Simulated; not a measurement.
Program: an electronic-structure code. Geometries: PBE0-D4/def2-TZVP. ΔE: electronic, gas phase. CCSD(T)/CBS adds triple-zeta CCSD(T) − MP2 to the extrapolated MP2 energy (def2 sets, frozen cores). This one scheme is used for every species. DFT in def2-TZVPP. Each species was taken in one conformer, which may not be the lowest.

Reaction (substitution at a C–Cl bond): `FC1(Cl)O[SiH2]1` + NH₃ → `NC1(F)O[SiH2]1` + HCl

```
             level  ΔE (eV)
         revPBE-D4    -0.22
         r2SCAN-D4    -0.26
        r2SCAN0-D4    -0.30
         CAM-B3LYP    -0.33
           LC-ωPBE    -0.34
CCSD(T)/def2-TZVPP    -0.31
SCS-MP2/def2-QZVPP    -0.26
    CCSD/CBS(def2)    -0.30
```

(1) What does CCSD(T)/CBS give? (Best estimate.)

Largest T1 diagnostic among the species: 0.014.

Results:

(1) The calculation gave: -0.27 eV. The listed levels differ from it by 0.05, 0.01, -0.03, -0.06, -0.07, -0.04, 0.01, -0.03 eV.

At CCSD(T), def2-SVP lies −0.21 eV from the extrapolated value and def2-TZVPP −0.04 eV. In def2-TZVPP, CCSD(T) changes the Hartree–Fock value by +0.08 eV (the triples alone add +0.03 eV) and MP2 changes it by +0.12 eV. Leaving LDA and LC-ωPBE aside and taking each functional with its dispersion term where it has one, the values, not all of them listed here, spread over 0.11 eV, from CAM-B3LYP-D4 to BLYP-D4. LDA lies −0.09 eV from PBE without D4.

CCSD(T)/CBS has its own doubt, a few kJ/mol and more with outer-core shells, so smaller differences from it don't rank the levels.

Wall times of runs on species here (2 to 9 atoms): BLYP-D4/def2-TZVPP single point (4 runs), 0.2 to 3.5 s each; CAM-B3LYP-D4/def2-TZVPP single point (4 runs), 0.25 to 6.5 s each; r2SCAN-D4/def2-TZVPP single point (4 runs), 0.6 to 8 s each; PBE0-D4/def2-TZVP vibrational analysis (4 runs), 1.5 s to 3.3 min each. They ran on 2 threads of various AMD EPYC and Arm Neoverse processors (where recorded). Some hosts were shared, and the program was a development build.
